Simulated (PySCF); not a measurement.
Ligand exchange on a metal centre used in film growth or etching (Nb Cl-CH3). Gas-phase values, no solvent. One relaxed conformer stands for each flexible species; it need not be the lowest.

The LUMO from two functionals at the same geometries (BP86-D3(BJ)/def2-SVP), both in PySCF: PBE-D3(BJ)/def2-TZVP and B3LYP-D3(BJ)/def2-TZVP. B3LYP has the VWN-RPA correlation part, as in Gaussian. 

```tsv
species	PBE-D3(BJ)/def2-TZVP (eV)
0 of 5 Cl replaced by CH3 ([Nb(Cl)5])	-5.02
1 of 5 Cl replaced by CH3 ([Nb(Cl)4(CH3)])	-4.63
2 of 5 Cl replaced by CH3 ([Nb(Cl)3(CH3)2])	-4.26
3 of 5 Cl replaced by CH3 ([Nb(Cl)2(CH3)3])	-3.86
4 of 5 Cl replaced by CH3	-3.42
```

Q: What does B3LYP-D3(BJ)/def2-TZVP give for each?

A: 
- 0 of 5 Cl replaced by CH3 ([Nb(Cl)5]): -4.62
- 1 of 5 Cl replaced by CH3 ([Nb(Cl)4(CH3)]): -4.12
- 2 of 5 Cl replaced by CH3 ([Nb(Cl)3(CH3)2]): -3.66
- 3 of 5 Cl replaced by CH3 ([Nb(Cl)2(CH3)3]): -3.16
- 4 of 5 Cl replaced by CH3: -2.69
Over these rows, drawn at random from the members with no instability flagged (it was tested for open shells, ions and some series alone), PBE minus B3LYP-D3(BJ): mean -0.59 eV, from -0.72 eV to -0.41 eV.
